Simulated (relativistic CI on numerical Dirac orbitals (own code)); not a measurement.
Line list: Forbidden lines, Th XXII

Method of calculation: Dirac-Coulomb-Breit CI, orbitals from a KLI potential per configuration, a model potential for QED, unscaled Slater integrals (own radial code, finite nucleus).

Configurations in the expansion (outside the closed core [Kr] 4d10 4f14): 5s²5p⁶5d, 5s²5p⁶5f, 5s²5p⁵5d², 5s²5p⁶6s, 5s5p⁶5d², 5s²5p⁶5g, 5s²5p⁵5d5f, 5s²5p⁶6p, 5s5p⁶5d5f, 5s²5p⁵5d5g, 5s²5p⁶6d, 5s²5p⁵5d6s, 5p⁶5d³, 5p⁵5d⁴, 5p⁵5d³5f. Double excitations out of closed p, d and f shells are left out; levels of such configurations are missing from the list, as are those of other unlisted configurations, and high levels can miss mixing partners. These lack a partner that the ground configuration has and come out too high: 5s²5p⁵5d5g, 5s²5p⁵5d6s.

```tsv
λ vac (Å)	Lower	Upper	Type	A (s⁻¹)	gf	Branching (%)
102.66	5s²5p⁵5d² ⁴D°5/2 [8]	5s²5p⁵5d6s ⁴F°9/2 [83]	E2	2.45e+06	3.87e-05	9.3
104.20	5s²5p⁵5d² ⁴G°9/2 [9]	5s²5p⁵5d6s ⁴F°9/2 [83]	E2	4.35e+06	7.09e-05	16.4
104.28	5s²5p⁵5d² ⁴D°7/2 [10]	5s²5p⁵5d6s ⁴F°9/2 [83]	E2	4.24e+06	6.91e-05	16.0
104.47	5s²5p⁶5d ²D3/2 [1]	5s²5p⁶6s ²S1/2 [28]	E2	1.43e+07	4.67e-05	46.2
105.61	5s²5p⁵5d² ⁴P°5/2 [12]	5s²5p⁵5d6s ⁴F°9/2 [83]	E2	1.32e+06	2.21e-05	5.0
106.14	5s²5p⁵5d² ²H°11/2 [13]	5s²5p⁵5d6s ⁴F°9/2 [83]	E2	5.86e+06	9.89e-05	22.1
109.87	5s²5p⁵5d² ⁴G°11/2 [20]	5s²5p⁵5d5f ⁴I15/2 [93]	M2	4.58e+03	1.33e-07	73.1
113.27	5s²5p⁶5d ²D5/2 [2]	5s²5p⁶6s ²S1/2 [28]	E2	1.62e+07	6.24e-05	52.5
113.35	5s²5p⁵5d² ⁴G°11/2 [20]	5s²5p⁵5d6s ⁴F°9/2 [83]	E2	5.18e+06	9.97e-05	19.5
115.25	5s²5p⁵5d² ²F°7/2 [23]	5s²5p⁵5d6s ⁴F°9/2 [83]	E2	8.25e+05	1.64e-05	3.1
116.42	5s²5p⁵5d² ²G°9/2 [24]	5s²5p⁵5d6s ⁴F°9/2 [83]	E2	8.29e+05	1.68e-05	3.1
119.60	5s²5p⁶5d ²D5/2 [2]	5s²5p⁵5d² ²G°9/2 [24]	M2	1.53e+03	3.29e-08	13.4
215.51	5s²5p⁵5d² ⁴G°11/2 [20]	5s²5p⁵5d² ²G°9/2 [46]	E2	5.46e+04	3.80e-06	3.2
215.51	5s²5p⁵5d² ⁴G°11/2 [20]	5s²5p⁵5d² ²G°9/2 [46]	M1	9.04e+05	6.29e-05	53.4
221.69	5s²5p⁵5d² ²H°11/2 [13]	5s²5p⁵5d² ²H°9/2 [41]	E2	4.73e+04	3.49e-06	3.0
221.69	5s²5p⁵5d² ²H°11/2 [13]	5s²5p⁵5d² ²H°9/2 [41]	M1	8.65e+05	6.37e-05	54.5
225.14	5s²5p⁵5d² ²G°7/2 [14]	5s²5p⁵5d² ²H°9/2 [41]	M1	5.98e+04	4.54e-06	3.8
226.86	5s²5p⁵5d² ²G°9/2 [24]	5s²5p⁵5d² ²G°9/2 [46]	E2	6.02e+04	4.64e-06	3.6
226.86	5s²5p⁵5d² ²G°9/2 [24]	5s²5p⁵5d² ²G°9/2 [46]	M1	4.24e+05	3.27e-05	25.1
235.08	5s²5p⁵5d² ²F°7/2 [16]	5s²5p⁵5d² ²H°9/2 [41]	M1	6.90e+04	5.72e-06	4.3
241.99	5s²5p⁵5d² ²G°9/2 [19]	5s²5p⁵5d² ²H°9/2 [41]	E2	3.88e+04	3.40e-06	2.4
241.99	5s²5p⁵5d² ²G°9/2 [19]	5s²5p⁵5d² ²H°9/2 [41]	M1	3.65e+05	3.21e-05	23.0
252.68	5s²5p⁵5d² ²F°7/2 [27]	5s²5p⁵5d² ²G°9/2 [46]	M1	8.35e+04	7.99e-06	4.9
993.14	5s²5p⁵5d² ⁴G°9/2 [9]	5s²5p⁵5d² ²G°9/2 [24]	M1	1.99e+03	2.94e-06	17.4
1000.2	5s²5p⁵5d² ⁴D°7/2 [10]	5s²5p⁵5d² ²G°9/2 [24]	M1	3.10e+03	4.65e-06	27.1
1290.6	5s²5p⁵5d² ⁴G°9/2 [9]	5s²5p⁵5d² ⁴G°11/2 [20]	M1	4.59e+03	1.38e-05	72.2
1311.2	5s²5p⁵5d² ²G°7/2 [14]	5s²5p⁵5d² ²G°9/2 [24]	M1	3.38e+03	8.70e-06	29.5
1344.0	5s²5p⁶5d ²D3/2 [1]	5s²5p⁶5d ²D5/2 [2]	M1	4.42e+03	7.18e-06	99.8
1667.8	5s²5p⁵5d² ²H°11/2 [13]	5s²5p⁵5d² ⁴G°11/2 [20]	M1	1.71e+03	8.55e-06	26.9
1909.1	5s²5p⁵5d² ⁴G°7/2 [6]	5s²5p⁵5d² ⁴G°9/2 [9]	M1	3.07e+03	1.68e-05	99.4
```

Terms are leading LS components. Brackets give the number of a level in order of energy, since labels repeat. The list gives strong lines, with weight on those to low levels, among the lowest 200 of 1745 levels, so that lines to higher ones, which can be the strongest, are missing. Levels whose partners in the same complex of configurations lie outside the list can be far off, and so can their lines. Rates are taken at the computed energies, electric ones in the length gauge.

At this charge energies of transitions that change n are usually good to better than 1 %, and those within a shell (Δn = 0) to a few per cent.

LS names give the leading component of a level, which can be under half, so a name can repeat, a term be missing and a line seem to break the LS rules.

Timing: the run behind this needed 3.2 s (wall time) on one thread of AMD EPYC 7R43 (Zen 3). The host was shared with other jobs, which can slow a run.
